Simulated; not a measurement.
Frontier orbitals of `C#CB[SiH3]`.

The species carries charge 0 and has multiplicity 1. Geometry: relaxed with PBE0-D4/def2-TZVP. Basis def2-TZVPP, the Gaussian-basis code of the program.

Orbital energies of one run (eV). Highest occupied ones, from the top: -6.66, -7.96, -8.16, -8.34, -8.58, -9.78, -12.37, -13.40, -14.61, -18.89, -93.69, -93.71, -93.71, -136.18. Empty: -3.93, -0.80, -0.11, 0.23, 0.35, 1.08.

Task: Which functional gave them?
A. ωB97X-V
B. CAM-B3LYP
C. LDA (SPW92)
D. PBE0

Result: C. HOMO energies: LDA (SPW92) -6.66, PBE0 -7.69, ωB97X-V -9.98, CAM-B3LYP -9.00 eV.

Wall time of a run on this molecule: PBE0-D4/def2-TZVP vibrational analysis, 94 s. It ran on 2 threads of Arm Neoverse V2. Shared host; development build.
